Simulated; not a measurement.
The aim was a calculation of Cl₂Se (SMILES Cl[Se]Cl), singlet, at a GFN2-xTB geometry with WB97X/def2-SVP.

The input:
Input:
```yaml
crystal:
  periodic: [false, false, false]
  atoms:
    - {symbol: Se, position_ang: [0.00257925, 0.00236057, 1.29723030]}
    - {symbol: Cl, position_ang: [1.96783538, 2.38002889, -1.30548328]}
    - {symbol: Cl, position_ang: [-1.97299388, -2.38475003, -1.28897733]}
basis:
  gaussian:
    orbitals: def2-SVP
hamiltonian:
  xc: {name: wB97X}
```

The log (banner, timings and long lists left out):

```
Functional definition: wB97X
629 factors; integrals over basis functions are off by at most 6.1e-5 eV
119 factors; integrals over basis functions are off by at most 3.7e-5 eV
mean field evaluation 1: about -90356.2290 eV, gradient 4.1e1 eV
mean field evaluation 2: about -90318.7294 eV, gradient 1.1e2 eV
mean field evaluation 4: about -90358.3937 eV, gradient 3.4e1 eV
mean field evaluation 8: about -90365.3149 eV, gradient 2.6e1 eV
mean field evaluation 16: about -90370.5011 eV, gradient 2.0e-1 eV
mean field evaluation 32: about -90370.4854 eV, gradient 6.3e-1 eV
mean field -90370.50203231 eV, -3321.0546943612 hartree, gradient 8.7e-6 eV, S^2 0.000000; 4 other end points of the search recorded, 0 dependent functions left out
reference -90370.50201145 eV, -3321.0546935945 hartree; 34, 34 occupied and 34, 34 virtual orbitals, 629 factors
Total energy: -90370.50201145 eV, -3321.0546935945 hartree
```

Task: What went wrong, and how is it mended?

Result: Coordinates in bohr were typed under position_ang. The run ends without an error, but with the wrong result: -3321.05469 Eh against -3321.39151 Eh for the correct input (211.4 kcal/mol). Mend: convert them to ångström.
Input:
```diff
   atoms:
-    - {symbol: Se, position_ang: [0.00257925, 0.00236057, 1.29723030]}
-    - {symbol: Cl, position_ang: [1.96783538, 2.38002889, -1.30548328]}
-    - {symbol: Cl, position_ang: [-1.97299388, -2.38475003, -1.28897733]}
+    - {symbol: Se, position_ang: [0.00136488, 0.00124916, 0.68646471]}
+    - {symbol: Cl, position_ang: [1.04133364, 1.25945705, -0.69083200]}
+    - {symbol: Cl, position_ang: [-1.04406340, -1.26195537, -0.68209743]}
 basis:
```
